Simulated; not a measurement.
Reaction (ligand exchange at the Si–N bond): `Cl[SiH2][NH][GeH2][Cl]` + `C=CCN` → `C=CCN[SiH2]Cl` + `[NH2][GeH2][Cl]`

Isolated molecules relaxed with PBE0-D4/def2-TZVP; ΔE leaves out vibrations. CCSD(T)/CBS is the MP2 limit (def2-TZVPP, def2-QZVPP) plus CCSD(T) − MP2 in def2-TZVPP, frozen cores. DFT in def2-TZVPP. For Ge outer-core shells are correlated without core-valence functions, which leaves a few kJ/mol of doubt a bond. Scalar relativity is left out up to krypton. One conformer a species, not always the lowest.

```tsv
level	ΔE (kJ/mol)
PBE0-D4	-9.6
HF/def2-TZVPP	-1.6
HF/def2-QZVPP	-1.0
SCS-MP2/def2-QZVPP	-3.7
```

Task: What does CCSD(T)/CBS give? (An estimate is asked.)

Result: The calculation gave: -4.5 kJ/mol. The listed levels differ from it by -5.1, 2.9, 3.5, 0.8 kJ/mol.

Largest T1 diagnostic among the species: 0.010.

CCSD(T)/CBS has its own doubt, a few kJ/mol and more with outer-core shells, so smaller differences from it don't rank the levels.

Wall-clock times of runs on species here: PBE0-D4/def2-TZVP vibrational analysis (2 runs), 70 to 86 s each. They ran on 2 threads (processor not recorded). Development build of the program.
